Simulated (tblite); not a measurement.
Compound: C10H7NS2Se.
Bonds: C1–N2 (triple), N2–C3, C3–C4 (aromatic), C4–C5 (aromatic), C5–C6 (aromatic), C6–C7, C7–C8 (aromatic), C8–C9 (aromatic), C9–C10 (aromatic), C10–Se11, Se11–C12, C10–S13 (aromatic), C6–S14 (aromatic), C3–S14 (aromatic), C7–S13 (aromatic). Hydrogens: H15 on C4; H16 on C5; H17 on C8; H18 on C9; H19, H20, H21 on C12.
Bond orders are those of one Lewis drawing.

Computed with GFN2-xTB (tblite), gas phase: L-BFGS steps from a force-field or distance-geometry start until the largest atomic force falls under 0.01 eV/Å.

Step 101: E = -1019.5195 eV
```
atom  x, y, z in Å  |  force x, y, z in eV/Å
C1      6.2257    0.9144   -0.8935   -0.059  -0.030   0.007
N2      5.1096    0.6931   -0.6171    0.034   0.047   0.029
C3      3.8335    0.4603   -0.2850   -0.007  -0.020  -0.013
C4      3.2851    0.4682    0.9715    0.005  -0.016   0.012
C5      1.9160    0.1719    0.9615   -0.013   0.083  -0.017
C6      1.4112   -0.0573   -0.2971    0.034   0.021   0.010
C7      0.0690   -0.3543   -0.6737    0.008  -0.004   0.031
C8     -0.4084   -0.7717   -1.8904    0.034  -0.030   0.001
C9     -1.8004   -0.9336   -1.9194    0.011   0.050   0.003
C10    -2.3977   -0.6266   -0.7260   -0.004   0.013  -0.031
Se11   -4.2485   -0.7424   -0.3733   -0.013  -0.008   0.070
C12    -4.3449    0.4113    1.2039    0.040  -0.044  -0.016
S13    -1.2305   -0.1651    0.4726   -0.012   0.018   0.008
S14     2.6502    0.0912   -1.5125   -0.004  -0.047   0.030
H15     3.8549    0.6800    1.8597   -0.012  -0.019  -0.044
H16     1.3080    0.1384    1.8492    0.003  -0.022  -0.039
H17     0.2404   -0.9573   -2.7290   -0.035   0.016  -0.013
H18    -2.3598   -1.2410   -2.7858    0.017  -0.011   0.006
H19    -4.1681    1.4411    0.9055    0.039   0.016   0.003
H20    -3.6049    0.0876    1.9348   -0.081  -0.002  -0.048
H21    -5.3495    0.3088    1.6056    0.018  -0.011   0.013
```

Step 102: E = -1019.5208 eV
```
atom  x, y, z in Å  |  force x, y, z in eV/Å
C1      6.2229    0.9108   -0.8834   -0.066  -0.030   0.009
N2      5.1057    0.6901   -0.6103    0.068   0.048   0.011
C3      3.8289    0.4577   -0.2830   -0.001  -0.018   0.002
C4      3.2775    0.4758    0.9721    0.003  -0.013   0.015
C5      1.9083    0.1799    0.9602   -0.009   0.071  -0.031
C6      1.4084   -0.0606   -0.2984    0.035   0.025   0.003
C7      0.0672   -0.3581   -0.6772   -0.002  -0.014   0.044
C8     -0.4095   -0.7762   -1.8937    0.037  -0.017  -0.018
C9     -1.8020   -0.9350   -1.9243    0.047   0.053  -0.010
C10    -2.4008   -0.6270   -0.7329    0.003   0.021   0.010
Se11   -4.2515   -0.7291   -0.3788   -0.021  -0.028   0.042
C12    -4.3319    0.4081    1.2082    0.026  -0.004   0.000
S13    -1.2341   -0.1700    0.4681    0.003   0.027   0.005
S14     2.6518    0.0771   -1.5117   -0.025  -0.045   0.041
H15     3.8475    0.6951    1.8588   -0.028  -0.021  -0.045
H16     1.2960    0.1525    1.8449    0.007  -0.018  -0.033
H17     0.2394   -0.9586   -2.7337   -0.046   0.012   0.005
H18    -2.3590   -1.2391   -2.7917   -0.011  -0.026  -0.030
H19    -4.1438    1.4399    0.9226    0.031   0.007  -0.006
H20    -3.5936    0.0707    1.9338   -0.069  -0.018  -0.028
H21    -5.3364    0.3129    1.6121    0.019  -0.012   0.012
```

Task: Estimate the geometry and energy of step 103. (The exact step hangs on the optimiser's Hessian estimate; all steps are aligned on step 102, rigid shifts and turns removed.)

Result: E = -1019.5225 eV, largest force 0.089 eV/Å
```
atom  x, y, z in Å  |  force x, y, z in eV/Å
C1      6.2186    0.9008   -0.8706    0.014  -0.012  -0.006
N2      5.1010    0.6850   -0.5989    0.008   0.027   0.010
C3      3.8221    0.4555   -0.2782    0.017  -0.016   0.009
C4      3.2651    0.4868    0.9737    0.000  -0.003   0.015
C5      1.8954    0.1948    0.9577    0.003   0.034  -0.038
C6      1.4036   -0.0607   -0.3008    0.001   0.016  -0.016
C7      0.0637   -0.3612   -0.6827    0.003  -0.016   0.052
C8     -0.4105   -0.7824   -1.8992    0.030   0.015  -0.018
C9     -1.8033   -0.9369   -1.9329    0.032   0.031  -0.033
C10    -2.4060   -0.6273   -0.7445    0.022   0.031   0.045
Se11   -4.2559   -0.7133   -0.3846   -0.022  -0.033   0.014
C12    -4.3115    0.4040    1.2156    0.029  -0.002   0.037
S13    -1.2409   -0.1723    0.4593    0.026   0.034  -0.004
S14     2.6534    0.0614   -1.5086   -0.042  -0.041   0.019
H15     3.8344    0.7130    1.8581   -0.030  -0.012  -0.014
H16     1.2769    0.1715    1.8374    0.003  -0.003  -0.007
H17     0.2372   -0.9616   -2.7408   -0.036   0.003   0.015
H18    -2.3563   -1.2419   -2.8022   -0.025  -0.027  -0.039
H19    -4.1047    1.4370    0.9473    0.023   0.007  -0.024
H20    -3.5756    0.0443    1.9335   -0.082  -0.021  -0.027
H21    -5.3157    0.3205    1.6232    0.024  -0.011   0.008
```

The energy changes by -0.0017 eV. The first-order estimate −F·Δx gives -0.0025 eV and the mean of the old and new forces, exact on a quadratic surface, -0.0017 eV. The step makes an angle of 83° with the force vector and moves no atom by more than 0.046 Å.

What follows is the cost of the whole relaxation. Hardware: one thread, Arm Neoverse V1 (aarch64), shared host with 64 logical CPUs at a one-minute load of 16. Cost: 2.8 s.
